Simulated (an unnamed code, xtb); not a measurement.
# C2H9NSi3: 5 structures ranked

5 gas-phase structures of C2H9NSi3, from a drawn sample of its isomers (lower ones may exist). Each was relaxed with GFN2-xTB; where two conformers were screened, the lower at r2SCAN-D4/def2-SVP is listed:

A. `C[SiH2][Si@@H]([SiH3])C#N`, a singlet
B. `C[Si@@H]([SiH3])[SiH2]C#N`, a singlet
C. `C[SiH2][SiH2][SiH2]C#N`, a singlet
D. `C[Si]([SiH3])([SiH3])C#N`, a singlet
E. `C[Si@@H](C#N)[SiH2][SiH3]`, a singlet

Problem. Estimate their order in r2SCAN-D4/def2-SVP energy at these geometries, lowest first.

Solution. Calculated order at r2SCAN-D4/def2-SVP: E (0.0), D (0.9), A (1.1), C (1.6), B (1.8) kcal/mol. Less than 1 kcal/mol parts E and D; D and A; A and C; C and B, so the order within those pairs means little.

Energies above the lowest of each column, in kcal/mol; the last columns are at B3LYP/def2-SVP geometries:

| structure | GFN2-xTB | HF/STO-3G | r2SCAN-D4/def2-SVP | B3LYP/def2-SVP | CCSD(T)/def2-SVP + ΔMP2/def2-TZVPP |
| --- | --- | --- | --- | --- | --- |
| E | 1.5 | 0.0 | 0.0 | 0.0 | 0.0 |
| D | 0.4 | 1.0 | 0.9 | 0.9 | 0.6 |
| A | 0.0 | 0.9 | 1.1 | 0.9 | 0.9 |
| C | 1.5 | 1.1 | 1.6 | 1.3 | 1.6 |
| B | 1.1 | 2.2 | 1.8 | 1.6 | 1.6 |

CCSD(T)/def2-SVP + ΔMP2/def2-TZVPP has A and D and E within 1 kcal/mol of each other at the bottom, and every level picks one of them. CCSD(T)/def2-SVP + ΔMP2/def2-TZVPP orders those it was run on as E (0.0), D (0.6), A (0.9), B (1.6), C (1.6) kcal/mol. Less than 1 kcal/mol parts E and D; D and A; A and B; B and C, so the order within those pairs means little. Flexible structures stand in one conformer each, not always the lowest. C keeps a small imaginary mode. ΔMP2 is the change of the MP2 energy from the smaller to the larger basis.

Over these structures GFN2-xTB departs from r2SCAN-D4/def2-SVP by 0.7 kcal/mol on average once a common shift is removed. The r2SCAN-D4/def2-SVP energy: about 3.9 s on a shared host (unnamed code).

Hardware for the timed runs behind this: 2 threads of Arm Neoverse V2. The machines were shared, and the unnamed code was a development build.
